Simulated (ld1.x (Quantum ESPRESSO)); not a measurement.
**Configuration tests for plutonium (TM)**

Pu, norm-conserving Troullier–Martins (Kleinman–Bylander form), made with ld1.x (Quantum ESPRESSO) 7.5 (PBEsol, non-relativistic). Core [Xe] 4f14, reference 5d10 5f6 6s2 6p6 6d0 7s1.5 7p0 (charge +0.5). Waves: 6s (bound): rc 1.75 bohr; 6p (bound): rc 3.10 bohr; 5d (bound): rc 0.85 bohr; 5f (bound): rc 1.15 bohr. Local part: all-electron potential smoothed inside 3.32 bohr (lloc = -2). Core correction: none.

Occupied shells without a wave of their own: 7s. They enter only through the test configuration that unscreens the potential.

Energies are relative to the spin-unpolarised reference configuration 5d10 5f6 6s2 6p6 6d0 7s1.5 7p0; without spin polarisation the order of configurations can differ from experiment. Not all tests gave a result: 3 of 7 tests not solved or not reliable (1 of them converged, to errors over 20 eV).

| valence configuration | charge | ΔE all-electron (eV) | error AE − PS (meV) |
| --- | --- | --- | --- |
| 5d10 5f6 6s2 6p6 6d0 7s1 7p0 | +1 | 3.212 | +79 |
| 5d10 5f6 6s2 6p6 6d0 7s0 7p0 | +2 | 13.027 | +295 |
| 5d10 5f7 6s2 6p6 6d0 7s0 7p0 | +1 | -0.894 | +110 |

(1) What are ΔE and the potential's error for 5d10 5f5 6s2 6p6 6d1 7s1 7p0?

Levels in the configuration 5d10 5f7 6s2 6p6 6d0 7s0 7p0:

```
level  all-electron (eV)  pseudo (eV)
   5d           -109.172     -108.688
   5f             -7.745       -7.441
   6s            -35.578      -35.461
   6p            -22.064      -21.839
```

## Answers

(1) ΔE = 10.713 eV all-electron; the error (AE − PS) is -4872 meV.

These tests converged, but a pseudo level misses the all-electron one widely, so the file describes the atom poorly there or has found another state: 5d10 5f6 6s2 6p6 6d0 7s1 7p0: empty 6d by 3.6 eV; 5d10 5f6 6s2 6p6 6d0 7s0 7p0: empty 6d by 5.1 eV; 5d10 5f5 6s2 6p6 6d1 7s1 7p0: 6d by 3.6 eV; 5d10 5f7 6s2 6p6 6d0 7s0 7p0: empty 6d by 2.4 eV. ld1.x printed “convergence not achieved” for 4 of the counted tests; their residual had stalled under 1e-8, short of the target of 1e-14. The 7s level has no wave, so the channel is fitted at the deeper level alone: the likely source of the large errors.

Cost: the calculation behind this needed 13 s on one thread (processor not recorded).
